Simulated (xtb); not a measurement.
Someone meant to run GFN2-xTB run with xtb 6.7.1 on AlN (SMILES [N]=[Al]), triplet, geometry from GFN2-xTB (such geometries of metal compounds can be far from the true shape).

Here is a job for xtb.
```
$ xtb mol.xyz --gfn 2 --chrg 0 --uhf 2 --alpb methaonl --json

# file mol.xyz
2

Al    -0.00000000    -0.00000000    -0.59733836
N      0.00000000     0.00000000     1.10934267
```

It wrote (shortened):

```
   ID    Z sym.   atoms
    1   13 Al     1
    2    7 N      2

           -------------------------------------------------
          |                Calculation Setup                |
           -------------------------------------------------

########################################################################
[ERROR] Program stopped due to fatal error
-2- Could not setup defaults
-1- solv_model_loadInternalParam: solvent: 'methaonl' is not parametrized
########################################################################
```

Task: Why isn't this the intended calculation, and what should change?

Result: The solvent name is misspelt. The program stops before any SCF cycle: `-1- solv_model_loadInternalParam: solvent: 'methaonl' is not parametrized`. Mend: a solvent from the ALPB list, or none as in the mended run.
```diff
-$ xtb mol.xyz --gfn 2 --chrg 0 --uhf 2 --alpb methaonl --json
+$ xtb mol.xyz --gfn 2 --chrg 0 --uhf 2 --json
```
The mended run converges to -3.80230 Eh.
